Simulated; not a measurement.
Values are calculated unless marked as measured or tabulated.
All-electron atom: Ag in [Kr] 4d9 5s1 4f1 (not the ground configuration). Code: a radial shooting solver on a logarithmic mesh with Libxc functionals. Model: scalar-relativistic Kohn-Sham, SCAN, spin-polarised, spherical densities, finite nucleus; open shells are filled with parallel spins first (spin-orbit coupling, left out, can overturn this in heavy ions); meta-GGA in the generalised Kohn-Sham scheme; Fermi nuclear charge, rms radius 4.5454 fm.

Radial electron density D(r) = 4 pi r^2 rho(r):

```
   r/bohr * D(r) (the largest magnitude, 76.2, reaches the edge; | marks zero)
 0.007124 |                   *
 0.008428 |                        *
  0.01005 |                            *
  0.01198 |                                 *
  0.01418 |                                     *
   0.0169 |                                         *
     0.02 |                                          *
  0.02384 |                                          *
  0.02821 |                                         *
  0.03363 |                                      *
  0.03979 |                                     *
  0.04744 |                                     *
  0.05612 |                                        *
  0.06692 |                                             *
  0.07917 |                                                   *
   0.0944 |                                                      *
   0.1126 |                                                    *
   0.1332 |                                              *
   0.1588 |                                      *
   0.1878 |                                    *
    0.224 |                                      *
   0.2649 |                                          *
   0.3159 |                                          *
   0.3737 |                                   *
   0.4457 |                       *
   0.5272 |              *
   0.6286 |           *
   0.7496 |            *
   0.8867 |             *
    1.057 |           *
    1.251 |        *
    1.492 |     *
    1.764 |  *
    2.104 | *
    2.489 |*
    2.968 |*
    3.511 *
    4.186 *
    4.952 *
    5.905 *
    7.041 *
    8.329 *
    9.932 *
    11.75 *
    14.01 *
    16.57 *
    19.76 *
    23.38 *
    27.88 *
    32.98 *
    39.32 *
```

D(r) has 5 maxima, at r = 0.0218, 0.0967, 0.289, 0.873, 16.3 bohr, and minima at 0.0431, 0.188, 0.644, 6.66 bohr, inside which lie 2.01, 11.13, 28.96, 46.00 electrons.

Timing: the calculation behind this took 0.34 s (wall time) on one thread (processor not recorded).
